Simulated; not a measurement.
Task: All-electron atom: Np4+ in [Rn] 5f3 (the NIST ground configuration). Method: Dirac Kohn-Sham, PBE, spin-unpolarised, spherical densities, finite nucleus; open shells fill j = l - 1/2 first; Fermi nuclear charge, rms radius 5.7436 fm; computed with a radial shooting solver on a logarithmic mesh with Libxc functionals. Some entries of the table are withheld. Estimate them.

orbital,occ.,eigenvalue (eV),<1/r> (bohr^-1),r(max) (bohr)
1s1/2,2,-118773.8,124.8,0.007973
2s1/2,2,-22307.92,31.65,0.04778
2p1/2,2,(1),31.64,0.03397
2p3/2,4,(2),23.08,0.04303
3s1/2,2,-5681.499,11.51,0.1349
3p1/2,2,-5328.509,11.42,0.1247
3p3/2,4,-4395.396,9.158,0.1427
3d3/2,4,-3829.651,(3),0.1097
3d5/2,6,-3641.398,(4),0.1144
4s1/2,2,-1486.790,4.934,0.3001
4p1/2,2,-1326.149,4.827,(5)
4p3/2,4,-1081.527,4.050,(6)
4d3/2,4,-823.9850,(7),0.3181
4d5/2,6,-779.1230,(8),0.3280
4f5/2,6,-440.5571,3.449,0.2784
4f7/2,8,-428.7544,3.390,0.2827
5s1/2,2,-362.6888,2.197,0.6219
5p1/2,2,-299.6097,(9),0.6390
5p3/2,4,-240.8521,(10),0.7106
5d3/2,4,-147.8777,1.580,0.7656
5d5/2,6,-139.0846,1.520,0.7888
6s1/2,2,-86.3236,0.9448,1.311
6p1/2,2,-67.2954,0.8489,1.421
6p3/2,4,-56.6801,0.7372,1.598
5f5/2,3,(11),1.034,0.9946
5f7/2,0,(12),1.012,1.013

Result: 
(1) 2p1/2 eigenvalue (eV): -21543.83
(2) 2p3/2 eigenvalue (eV): -17505.28
(3) 3d3/2 <1/r> (bohr^-1): 9.062
(4) 3d5/2 <1/r> (bohr^-1): 8.610
(5) 4p1/2 r(max) (bohr): 0.2958
(6) 4p3/2 r(max) (bohr): 0.3305
(7) 4d3/2 <1/r> (bohr^-1): 3.871
(8) 4d5/2 <1/r> (bohr^-1): 3.712
(9) 5p1/2 <1/r> (bohr^-1): 2.087
(10) 5p3/2 <1/r> (bohr^-1): 1.799
(11) 5f5/2 eigenvalue (eV): -41.6705
(12) 5f7/2 eigenvalue (eV): -40.5710

Run time: the run behind this took 0.18 s (wall time) on one thread (processor not recorded).
